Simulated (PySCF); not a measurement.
**Peak assignment**

Atom-mapped SMILES (the numbers label the heavy atoms): `[CH3:1][O:2][C:3](=[O:4])[CH:5]1[CH2:6][CH2:7]1`; H(Xn) means a hydrogen on atom n. Ha(C6), Ha(C7) are cis to C3 on the ring; Hb(C6), Hb(C7) are trans to C3 on the ring.

Isolated molecule, one conformer, relativity neglected, equivalent nuclei averaged. Geometry from GFN2-xTB; GIAO PBE0/pcSseg-1 shieldings; PySCF 2.14.0 with density-fitted response routines.

δ = σ(ref) − σ, references computed at the same level: ¹³C (σ = 186.93 ppm) and ¹H (σ = 31.72 ppm) against TMS.

Question: Assign these signals to the numbered atoms. ¹³C{¹H} NMR (computed): δ 182.9 (C), 54.1 (CH3), 15.5 (CH), 11.1 (CH2).

Answer: 
182.9 → C3, ester carbonyl carbon: it is a carbonyl in resonance with an O or N lone pair, the region of acids, esters and amides
54.1 → C1, methyl carbon bonded to O: pulled downfield by the heteroatom
15.5 → C5, three-membered-ring carbon: carbons of three-membered rings are unusually shielded
11.1 → C6/C7, three-membered-ring carbon

Question: Assign these signals to the numbered atoms. ¹H NMR (600 MHz, computed): δ 3.87 (s, 3H), 1.62 (m, 1H), 0.96 (m, 2H), 0.79 (m, 2H).

Answer: 
```tsv
δ (ppm)	atoms	environment	reason
3.87	H(C1)	hydrogen on a methyl carbon bonded to O	its carbon carries O, hence the downfield position
1.62	H(C5)	hydrogen on a three-membered-ring carbon	–
0.96	Ha(C6)/Ha(C7)	hydrogen on a three-membered-ring carbon	cyclopropane-type protons are shielded by the ring
0.79	Hb(C6)/Hb(C7)	hydrogen on a three-membered-ring carbon	–
```

Shifts are as computed. Against solution values, carbons near 30 ppm lie about +3 ppm off and those near 130 ppm about +5 ppm. Of 1211 compounds with measured shifts, 218 miss one by over three times the rms of a fit or turn the order of signals round; such compounds aren't used in these exercises. Multiplicities follow the n + 1 count of equivalent neighbours, as no J values were calculated; m marks all less simple cases, F and P coupling included.

Cost: the PBE0/pcSseg-1 NMR shielding run behind this (15 atoms in its input) took 14 s (wall time) on one thread (processor not recorded).
